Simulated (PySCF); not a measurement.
Species: C4H14PSi (charge +1).
Numbering: `[CH3:1][C:2]([CH3:3])([CH3:4])[SiH2:5][PH3+:6]` (hydrogens: H7, H8, H9 on C1; H10, H11, H12 on C3; H13, H14, H15 on C4; H16, H17 on Si5; H18, H19, H20 on P6)

Jobs on this species (20 atoms, 66 electrons) with PySCF (density fitting). Hardware of each: an Arm Neoverse V1 with one thread, no GPU, shared host. The host was shared with other jobs, so the times are rough.

```csv
level and settings,work,basis functions,SCF cycles,wall time
CAM-B3LYP/pcSseg-1,shieldings,186,?,?
mPW1PW91/pcSseg-1,shieldings,186,?,?
WP04/pcSseg-1,shieldings,186,12,25 s
PBE0/pcSseg-0,"shieldings, charges and field gradients",90,12,10 s
KT2/pcSseg-1,shieldings,186,14,44 s
PBE0/pcSseg-1,shieldings,186,12,28 s
LC-wPBE/pcSseg-1,shieldings,186,12,50 s
"PBE0-D3(BJ)/def2-SVP, grid level 1",geometry optimisation from a GFN2-xTB start,162,32,63 s
wB97X-D/pcSseg-1,shieldings,186,12,35 s
```

Question: Fill in the missing figures.

Answer: 
- CAM-B3LYP/pcSseg-1; shieldings: 38 s, 12 SCF cycles
- mPW1PW91/pcSseg-1; shieldings: 28 s, 12 SCF cycles

Question: What do all jobs in the table cost together?

Answer: About 5.3 min; the longest takes about 20 % of that, and about 6.3 times as long as the shortest.
